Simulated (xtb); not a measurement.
Someone meant to run GFN2-xTB with ALPB(water) in xtb on C3H10Si, charge +1, doublet, geometry from GFN2-xTB (a state made from the parent by changing its charge; the spin is typed, not shown lowest).

xtb was given this input:
```
$ xtb mol.xyz --gfn 2 --chrg 1 --uhf 1 --alpb water --json

# file mol.xyz
14

Si   -0.09004045    0.19550955    0.40782768
C    -0,75572686    1.48807674   -0.85697543
C     1.59996491   -0.20928248   -0.50392491
C    -0.68829051   -1.62051310    0.64814800
H    -0.23332220    0.83002552    1.72473783
H    -0.71155802    1.09867282   -1.87078784
H    -1.79130555    1.69404878   -0.59559516
H    -0.20264979    2.42342105   -0.81968458
H     2.16687217   -0.87585565    0.13653713
H     1.42900590   -0.67939526   -1.46720735
H     2.13212562    0.72584380   -0.63897701
H    -0.64059043   -2.17269530   -0.28685009
H    -1.72028968   -1.57954478    0.98942010
H    -0.10340694   -2.15134165    1.39533344
```

What the program printed (banner, timings and long lists left out):

```
   ID    Z sym.   atoms
    1   14 Si     1
    2    6 C      2-4
    3    1 H      5-14

           -------------------------------------------------
          |                Calculation Setup                |
           -------------------------------------------------

molecular fragmentation (1/2 indicates fragments):
11111121111111
# atoms in fragment 1/2:    13     1
 fragment masses (1/2) :       73.19        1.01
CMA distance (Bohr)    :   5.018
constraining FC (au)   :  0.0500

           -------------------------------------------------
          |                 G F N 2 - x T B                 |
           -------------------------------------------------

      * Solvation model:               ALPB
        Solvent                        water
        Parameter file                 internal GFN2-xTB/ALPB
        Dielectric constant                8.0200E+01
        Reference state                gsolv [1 M gas/solution]
        Free energy shift                  1.0808E-03 Eh       6.7819E-01 kcal/mol
        Temperature                        2.9815E+02 K
        Density                            1.0000E+00 kg/L
        Solvent mass                       1.8000E+01 g/mol
        Interaction kernel             P16
        Born radius scaling (c1)           1.4744E+00
        Born radii integrator          GBOBC
        Born offset                        0.0000E+00 a0       0.0000E+00 AA
        H-bond correction              true
        Ion screening                  false
        Surface tension                    1.0000E-05 Eh       1.5569E+01 dyn/cm
        Grid points                               230 per atom

          ...................................................
          :                      SETUP                      :
          :.................................................:
          :  # basis functions                  32          :
          :  # atomic orbitals                  31          :
          :  # shells                           19          :
          :  # electrons                        25          :
          :  max. iterations                   250          :
          :  Hamiltonian                  GFN2-xTB          :
          :  restarted?                      false          :
          :  GBSA solvation                   true          :
          :  PC potential                    false          :
          :  electronic temp.          300.0000000     K    :
[...]
         :: total energy             -12.659812054374 Eh    ::
[...]
    14   1 H        0.925     0.110     1.699     2.039

 Mol. C6AA /au·bohr⁶  :       1562.648790
 Mol. C8AA /au·bohr⁸  :      46573.396525
 Mol. α(0) /au        :         65.578542

Wiberg/Mayer (AO) data.
largest (>0.10) Wiberg bond orders for each atom

 ---------------------------------------------------------------------------
     #   Z sym  total        # sym  WBO       # sym  WBO       # sym  WBO
 ---------------------------------------------------------------------------
     1  14 Si   3.693 --     2 C    1.052     4 C    0.880     5 H    0.864
                             3 C    0.616     7 H    0.148
     2   6 C    3.803 --     1 Si   1.052     8 H    0.913     6 H    0.895
                             7 H    0.687     3 C    0.125
     3   6 C    3.821 --    11 H    0.977    10 H    0.968     9 H    0.963
                             1 Si   0.616     2 C    0.125
     4   6 C    3.968 --    12 H    0.969    13 H    0.963    14 H    0.955
                             1 Si   0.880
     5   1 H    0.999 --     1 Si   0.864
     6   1 H    0.978 --     2 C    0.895
     7   1 H    0.985 --     2 C    0.687     1 Si   0.148
     8   1 H    0.968 --     2 C    0.913
     9   1 H    0.988 --     3 C    0.963
    10   1 H    0.985 --     3 C    0.968
    11   1 H    0.989 --     3 C    0.977
    12   1 H    0.991 --     4 C    0.969
    13   1 H    0.992 --     4 C    0.963
    14   1 H    0.988 --     4 C    0.955
 ---------------------------------------------------------------------------

Topologies differ in total number of bonds
Writing topology from bond orders to xtbtopo.mol

molecular dipole:
                 x           y           z       tot (Debye)
 q only:       -0.168       0.506      -0.405
   full:       -0.262       0.324      -0.381       1.435
molecular quadrupole (traceless):
                xx          xy          yy          xz          yz          zz
 q only:       -0.491      -2.270       2.599       0.163      -3.548      -2.108
  q+dip:       -0.999      -3.005       3.001       1.034      -3.889      -2.003
   full:        1.172      -2.916       1.883       1.266      -3.315      -3.054

           -------------------------------------------------
          | TOTAL ENERGY              -12.659812054374 Eh   |
          | GRADIENT NORM               0.224838301247 Eh/α |
          | HOMO-LUMO GAP               2.839301407784 eV   |
           -------------------------------------------------

normal termination of xtb
```

Problem. What went wrong, and how is it mended?

Solution. A coordinate of atom 2 has a decimal comma. The run ends without an error, but with the wrong result: -12.65981 Eh against -12.82253 Eh for the correct input (102.1 kcal/mol). Signs: gap 2.84 eV in place of 5.22 eV; gradient norm 0.225 Eh/bohr in place of 0.004 Eh/bohr. Mend: use a decimal point.
```diff
-C    -0,75572686    1.48807674   -0.85697543
+C     -0.75572686     1.48807674    -0.85697543
```
